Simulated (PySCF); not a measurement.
`C[N+]#[C-]->[Pt]([Cl])([Cl])<-[C-]#[N+]C` (cis-PtCl2(CNMe)2) (singlet state). Level of theory: PBE0-D3(BJ)/def2-SVP geometry optimisation, gas phase, def2 core potentials past Kr in PySCF.

```
atom  x, y, z in Å
Pt1    1.2084    1.2602   -0.0094
Cl2    3.5427    1.2747   -0.0351
Cl3    1.0997    3.5926   -0.0282
C4    -0.6972    1.3442    0.0058
N5    -1.8563    1.4560    0.0089
C6    -3.2342    1.7307    0.0192
H7    -3.3896    2.8193   -0.0001
H8    -3.6953    1.3180    0.9281
H9    -3.7158    1.2837   -0.8624
C10    1.3864   -0.6389    0.0026
N11    1.5519   -1.7915    0.0054
C12    1.8750   -3.1587    0.0028
H13    2.9662   -3.2768   -0.0627
H14    1.4074   -3.6562   -0.8592
H15    1.5180   -3.6334    0.9283
```

**Question.** What is the repulsion energy of the bare nuclei, Σ ZA·ZB/RAB?

**Answer.** 1604.62 Eh over 105 pairs, with full nuclear charges and distances in bohr; the largest single term is 300.58 Eh (Pt1 with Cl2).

**Question.** What is the longest distance between nuclei?

**Answer.** H7···H13, 8.81 Å; the next longest distance is 8.16 Å.

**Question.** How far are the heavy atoms from their best plane (unweighted least squares)?

**Answer.** 0.004 Å rms; none is more than 0.006 Å off.

**Question.** Work out the bond lengths Pt1–Cl2, Pt1–C10, N5–C6, C12–H14 in bohr.

**Answer.** For Pt1–Cl2 the difference vector is (2.3343, 0.0145, -0.0257) Å, of length 2.3345 Å. 1 bohr = 0.529177 Å. Pt1–Cl2 4.412; Pt1–C10 3.605; N5–C6 2.655; C12–H14 2.078 bohr.

**Question.** How far apart are these pairs, which share no bond: C4···H15, C6···N11, H7···H9, H9···H14?

**Answer.** C4···H15 5.526 Å (5 bonds apart); C6···N11 5.943 Å (5 bonds apart); H7···H9 1.791 Å (2 bonds apart); H9···H14 7.117 Å (8 bonds apart).

**Question.** Where is the centre of mass (commonest isotopes), and what is the radius of gyration?

**Answer.** Mass 346.956 u; centre at (1.097, 1.145, -0.010) Å; Rg = √(Σ m r²/M) = 1.973 Å. As Ia + Ib + Ic = 2 Σ m r², the three principal moments sum to 2702.3 u·Å².

**Question.** What are the angles Pt1–C4–N5, H7–C6–H8, Pt1–C10–N11, N11–C12–H13, H13–C12–H14, H14–C12–H15?

**Answer.** From the scalar product of the two bond vectors; for Pt1–C4–N5 it is -2.2182 Å² over 1.9075 × 1.1645 Å², cos θ = -0.998629. Pt1–C4–N5 177.0°; H7–C6–H8 109.1°; Pt1–C10–N11 177.2°; N11–C12–H13 109.4°; H13–C12–H14 109.1°; H14–C12–H15 109.0°.

**Question.** Write the matrix of distances between heavy atoms (Å, lower triangle).

**Answer.** 
```
Pt1   0.000
Cl2   2.334  0.000
Cl3   2.335  3.368  0.000
C4    1.908  4.241  2.878  0.000
N5    3.071  5.402  3.648  1.164  0.000
C6    4.468  6.792  4.717  2.566  1.405  0.000
C10   1.907  2.883  4.241  2.876  3.861  5.193  0.000
N11   3.071  3.656  5.403  3.859  4.708  5.943  1.164  0.000
C12   4.469  4.737  6.796  5.186  5.934  7.072  2.567  1.405  0.000
```

Stationary, but not proved a minimum.

The PBE0-D3(BJ)/def2-SVP geometry optimisation behind this (15 atoms in its input) took 4.5 min (wall time) on one thread of Intel Xeon Platinum 8259CL, with a peak memory of 0.81 GiB. The host was shared, so the time is rough.
